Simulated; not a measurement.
Reactions of CH$_{8}$AsBSi (`B[AsH]C[SiH3]`).

Program: an electronic-structure code. Geometries: PBE0-D4/def2-TZVP. ΔE: electronic, gas phase. CCSD(T)/CBS is the MP2 limit (def2-TZVPP, def2-QZVPP) plus CCSD(T) − MP2 in def2-TZVPP, frozen cores. This one scheme is used for every species, atoms too. No spin–orbit coupling; open shells (•) take unrestricted orbitals. Spin–orbit coupling would lower the free atoms: a little for B, C, Si. def2 core potentials past Kr. For As, Ge, Sn outer-core shells are correlated without core-valence functions, so the limit isn't a true one: a few kJ/mol of doubt a bond, and 10 to 20 or more in all where bonds break to atoms. Scalar relativity is left out up to krypton. Each species was taken in one conformer, which may not be the lowest.

Q: Order these by ΔE at CCSD(T)/CBS, lowest first. (An estimate is asked.)
A. `B[AsH]C[SiH3]` + `C#[C][SnH2][CH3]` → `C[AsH]C[SiH3]` + `[BH2][SnH2][C]#C`
B. `B[AsH]C[SiH3]` + `C[CH2][GeH3]` → `B[CH2][GeH3]` + `C[AsH]C[SiH3]`
C. `B[AsH]C[SiH3]` + `F[SiH2]O[SiH3]` → `BO[SiH2]F` + `[SiH3]C[AsH][SiH3]`
D. `B[AsH]C[SiH3]` + `C[SiH2]F` → `BC[SiH2]F` + `[SiH3]C[AsH2]`
E. `B[AsH]C[SiH3]` → As• + B• + C• + 8 H• + Si•
F. `B[AsH]C[SiH3]` + `BNCC` → `BN(B)CC` + `[SiH3]C[AsH2]`
G. `B[AsH]C[SiH3]` + NH₃ → `B[AsH]N` + `C[SiH3]`
H. `B[AsH]C[SiH3]` + H₂O → `B[AsH]CO` + SiH₄

A: F (-0.77 eV), C (-0.31 eV), B (-0.20 eV), D (+0.11 eV), G (+0.24 eV), A (+0.56 eV), H (+1.12 eV), E (+39.17 eV).

Largest T1 diagnostic: 0.014, for `B[AsH]N`.

Wall times of runs on species here (3 to 14 atoms): PBE0-D4/def2-TZVPP single point (20 runs), 0.2 to 6 s each; PBE0-D4/def2-TZVP relaxation (20 runs), 0.8 s to 2.7 min each; MP2/def2-QZVPP single point (15 runs), 5.5 to 45 s each; PBE0-D4/def2-TZVP vibrational analysis (18 runs), 0.8 s to 3.7 min each. They ran on 2 to 4 threads of various AMD EPYC and Arm Neoverse processors (where recorded). Some hosts were shared, so the times are rough. The program was a development build.
